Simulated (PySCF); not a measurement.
Two species compared at the same levels of theory.

First species: C6H10F2O.
SMILES: `F[C@@H]1CCCOC[C@H]1F`

Second species: C4H7F.
Structure used (PBE0-D3(BJ)/def2-SVP), in Å, numbered top down from 1:
```xyz
12
C4H7F angstrom
C     -1.999    0.121   -0.175
C     -0.787   -0.411   -0.336
C      0.493    0.361   -0.396
C      1.510   -0.103    0.627
F      1.816   -1.428    0.420
H     -2.895   -0.504   -0.139
H     -2.143    1.203   -0.079
H     -0.684   -1.498   -0.426
H      0.946    0.250   -1.397
H      0.304    1.437   -0.245
H      2.441    0.485    0.547
H      1.113    0.004    1.651
```

Levels: CAM-B3LYP/def2-SVPD for HOMO energy, LUMO energy, HOMO–LUMO gap and static isotropic polarisability; TDDFT CAM-B3LYP/def2-SVPD for lowest singlet excitation. Geometries: PBE0-D3(BJ)/def2-SVP. Each structure is a single optimised conformer of the isolated species, non-relativistic unless stated. Electronic properties by PySCF.

Dipoles, sizes and rotational constants follow the conformer. The torsions of the flexible species, by atom-mapped SMILES:
- `[CH2:1]=[CH:2][CH2:3][CH2:4][F:5]`: C1–C2–C3–C4 125°, C2–C3–C4–F5 60°

The conformers of `F[C@@H]1CCCOC[C@H]1F` aren't listed.

Problem. Which has the higher HOMO–LUMO gap?

Solution. The first: 10.43 eV against 10.07 eV, a difference of 0.36 eV.

Problem. Which of the two has the higher static isotropic polarisability, and by how much?

Solution. The first: 74.2 au against 52.0 au, a difference of 22.2 au.

Problem. Which of the two has the higher HOMO energy, and by how much?

Solution. The second: -8.95 eV against -9.26 eV, a difference of 0.31 eV.

Problem. Which of the two has the higher S1 energy, and by how much?

Solution. The first: 7.50 eV against 7.35 eV, a difference of 0.15 eV.

On the first: The polarisability is 11.00 Å³ as a volume (1 au = 0.148185 Å³), or 1.03 au for each of the 72 electrons. S1 lies 2.93 eV below the HOMO–LUMO gap; its leading configuration is HOMO→LUMO, weight 0.82.

On the second: The 10 singlets span 7.35 to 9.40 eV, and their oscillator strengths add up to 0.56. S1 lies 2.72 eV below the HOMO–LUMO gap; its leading configuration is HOMO→LUMO, weight 0.83.

Time and hardware: of two timed runs behind this (TDDFT CAM-B3LYP/def2-SVPD; inputs of 12 to 19 atoms), the shorter took 54 s of wall time and the longer 3.2 min, on one thread of Arm Neoverse N1 (where recorded). Some hosts were shared with other jobs.
